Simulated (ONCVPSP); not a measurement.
# Se: ONCV pseudisation with PBE, scalar-relativistic reference atom.

selenium (Se), optimised norm-conserving Vanderbilt (ONCV), made with ONCVPSP 4.0.1 (PBE, scalar-relativistic). Core [Ar] 3d10, reference 4s2 4p4. Waves: 4s: rc 1.20 bohr, ncon 4, nbas 7, qcut 5.4 1/bohr, 2 projectors, debl 1.9 Ha; 4p: rc 1.60 bohr, ncon 4, nbas 7, qcut 5.2 1/bohr, 2 projectors, debl 2 Ha; d scattering state at 0.04 Ha: rc 1.70 bohr, ncon 3, nbas 7, qcut 6.7 1/bohr, 3 projectors, debl 2 Ha. Local part: polynomial inside 0.95 bohr (lpopt 5, dvloc0 0 Ha). Core correction: Teter function, fcfact 5, rcfact 1.4.

**Question.** Does the generator finish with these settings?

**Answer.** No. ONCVPSP 4.0.1 stopped with "optimize: ERROR ps0norm > uunorm, code will stop": the continuity conditions at rc already need more norm inside rc than the all-electron wave has, so norm conservation cannot be met. It happened in the s channel.

Timing: the ONCVPSP run behind this lasted 0.28 s of wall time on one thread (processor not recorded).
